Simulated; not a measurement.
Species: Cf12+. Configuration: [Hg] 5f4 6p2. Method: scalar-relativistic Kohn-Sham, LB94 model potential, spin-polarised, spherical densities, finite nucleus; open shells are filled with parallel spins first (spin-orbit coupling, left out, can overturn this in heavy ions); Fermi nuclear charge, rms radius 5.84 fm (estimated from 0.836 A^(1/3) + 0.57 fm); computed with a radial shooting solver on a logarithmic mesh with Libxc functionals.

Radial electron density D(r) = 4 pi r^2 rho(r):

r (bohr),D(r) (e/bohr),spin D(r)
0.001845,62.02,-0.000100
0.002461,82.03,0.000102
0.003283,104.1,0.000702
0.004343,124.6,0.00216
0.005793,140.0,0.00562
0.007665,145.0,0.0127
0.01022,138.6,0.0267
0.01363,128.0,0.0503
0.01804,129.1,0.0808
0.02406,153.7,0.106
0.03184,187.2,0.0964
0.04246,194.2,0.0413
0.05664,166.3,0.0211
0.07494,159.2,0.182
0.09995,188.3,0.518
0.1333,171.3,0.898
0.1764,123.8,1.54
0.2352,135.7,1.90
0.3113,126.9,0.604
0.4151,67.84,0.349
0.5537,47.95,3.24
0.7326,39.28,5.19
0.9771,20.75,5.71
1.303,8.449,4.36
1.724,2.146,1.50
2.3,0.1830,0.151
3.043,0.003891,0.00354

D(r) has 4 maxima, at r = 0.00748, 0.0386, 0.108, 0.263 bohr, and minima at 0.0156, 0.0681, 0.190 bohr, inside which lie 1.83, 10.77, 30.20 electrons.

Run time: the run behind this took 0.4 s on one thread (processor not recorded).
